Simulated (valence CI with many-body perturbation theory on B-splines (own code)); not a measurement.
**Energy levels of Sg CII**

Method: configuration interaction combined with many-body perturbation theory (CI+MBPT): three valence electrons over a frozen Dirac-Fock core [He], a basis of 9 s, 9 p, 8 d, 6 f, 3 g, 1 h functions for each j, with the one-electron correlation potential Σ1, the two-electron term Σ2, the three-electron term Σ3, Breit, model QED; selected CI, second order for the rest, scaled by the run's own slope (own B-spline code, finite nucleus).

No measured spectrum was set against this ion. As an estimate, large intervals hold to a few tenths of a per cent, small ones and those within an open d or f shell to about a per cent.

Levels 1 to 43 of 43, with energies above the lowest level, (2s^2 2p1/2) J=1/2. "Leading %" is the weight of the configuration and term that name the level; weights of strongly mixed levels are sums over their largest components and can fall short, so below about 35 % the name and the second component can differ from the true leading terms, or belong to a minority configuration. In the jj column 3d3/2^4 stands for four electrons in 3d with j = 3/2. Lifetimes count E1, E2, E3, M1 and M2 decay at the calculated energies, and are blank where another channel may lead or the interval is too uncertain; long ones can be off by a factor of two.

```tsv
No.	Configuration	Term	J	E (eV)	Leading %	g	Lifetime	Leading jj
1	2s²2p	²P°	1/2	0	100	0.544		2s^2 2p1/2 (100 %)
2	2s2p²	⁴P	1/2	508	46	1.904	17.1 ps	2s 2p1/2^2 (100 %)
3	2s²2p	²P°	3/2	8442	99	1.256	167 fs	2s^2 2p3/2 (99 %)
4	2s2p²	⁴P	3/2	8787	89	1.568	122 fs	2s 2p1/2 2p3/2 (100 %)
5	2s2p²	²D	5/2	8826	66	1.242	8.49 ps	2s 2p1/2 2p3/2 (100 %)
6	2s2p²	²D	3/2	8963	60	0.932	1.62 fs	2s 2p1/2 2p3/2 (100 %)
7	2s2p²	²P	1/2	8967	67	1.274	1.55 fs	2s 2p1/2 2p3/2 (100 %)
8	2p³	²P°	3/2	9475	50	1.259	2.16 fs	2p1/2^2 2p3/2 (99 %)
9	2s2p²	⁴P	5/2	17256	66	1.378	6.49 fs	2s 2p3/2^2 (100 %)
10	2s2p²	²S	1/2	17443	67	1.873	2.02 fs	2s 2p3/2^2 (100 %)
11	2s2p²	²P	3/2	17445	57	1.130	1.04 fs	2s 2p3/2^2 (100 %)
12	2p³	⁴S°	3/2	17825	56	1.398	1.06 fs	2p1/2 2p3/2^2 (100 %)
13	2p³	²D°	5/2	17839	100	1.113	1.08 fs	2p1/2 2p3/2^2 (100 %)
14	2p³	²P°	1/2	17946	100	0.543	1.03 fs	2p1/2 2p3/2^2 (100 %)
15	2p³	²P°	3/2	26362	50	1.252	706 as	2p3/2^3 (100 %)
16	2s²3s	²S	1/2	26383	98	1.952	501 as	2s^2 3s (98 %)
17	2s²3p	²P°	1/2	26537	96	0.624	11.5 fs	2s^2 3p1/2 (96 %)
18	2s2p3s	⁴P°	1/2	26708	87	2.341	549 as	2s 2p1/2 3s (99 %)
19	2s2p3s	⁴P°	3/2	26741	56	1.463	506 as	2s 2p1/2 3s (100 %)
20	2s2p3s	²P°	1/2	26809	96	0.576	586 as	2s 2p1/2 3s (98 %)
21	2s2p3p	⁴D	1/2	26833	72	0.201	888 as	2s 2p1/2 3p1/2 (100 %)
22	2s2p3p	⁴D	3/2	26863	38	1.017	344 as	2s 2p1/2 3p1/2 (100 %)
23	2s2p3p	⁴P	1/2	26969	44	1.835	561 as	2s 2p1/2 3p1/2 (99 %)
24	2p²3s	⁴P	1/2	27296	44	1.954	605 as	2p1/2^2 3s (98 %)
25	2p²3p	²P°	1/2	27406	48	0.615	227 as	2p1/2^2 3p1/2 (98 %)
26	2s²3p	²P°	3/2	29033	98	1.299	7.26 fs	2s^2 3p3/2 (98 %)
27	2s²3d	²D	3/2	29117	98	0.765	112 as	2s^2 3d3/2 (98 %)
28	2s2p3p	⁴P	3/2	29356	32	1.378	1.91 fs	2s 2p1/2 3p3/2 (100 %)
29	2s2p3p	²D	5/2	29391	43	1.267	8.32 fs	2s 2p1/2 3p3/2 (100 %)
30	2s2p3p	²D	3/2	29402	42	1.197	890 as	2s 2p1/2 3p3/2 (100 %)
31	2s2p3p	²P	1/2	29407	45	1.352	526 as	2s 2p1/2 3p3/2 (100 %)
32	2s2p3d	⁴F°	3/2	29427	65	0.585	390 as	2s 2p1/2 3d3/2 (100 %)
33	2s2p3d	²F°	5/2	29462	39	0.949	741 as	2s 2p1/2 3d3/2 (100 %)
34	2s2p3d	²P°	3/2	29483	30	1.070	99.1 as	2s 2p1/2 3d3/2 (100 %)
35	2s2p3d	⁴D°	1/2	29489	51	0.461	91.2 as	2s 2p1/2 3d3/2 (100 %)
36	2s²3d	²D	5/2	29665	98	1.168	142 as	2s^2 3d5/2 (98 %)
37	2p²3p	²P°	3/2	29921	36	1.293	748 as	2p1/2^2 3p3/2 (96 %)
38	2s2p3d	⁴P°	5/2	29979	32	1.279	142 as	2s 2p1/2 3d5/2 (100 %)
39	2p²3d	²D	3/2	29989	44	0.764	693 as	2p1/2^2 3d3/2 (98 %)
40	2s2p3d	²F°	7/2	30014	43	1.183	143 as	2s 2p1/2 3d5/2 (100 %)
41	2s2p3d	²F°	5/2	30030	43	1.060	141 as	2s 2p1/2 3d5/2 (100 %)
42	2s2p3d	²P°	3/2	30040	39	1.150	143 as	2s 2p1/2 3d5/2 (97 %)
43	2p²3d	²D	5/2	30543	38	1.169	142 as	2p1/2^2 3d5/2 (98 %)
```

The ionisation energy to 2s² ¹S0 of the next ion comes out as 45678 eV (NIST: 45700 ± 500 eV (theoretical)). All 43 levels together are meant to be complete up to 30584 eV.

Cost: the calculation behind this took 10 s of wall time on one thread of Arm Neoverse V1. The host was shared with other jobs.
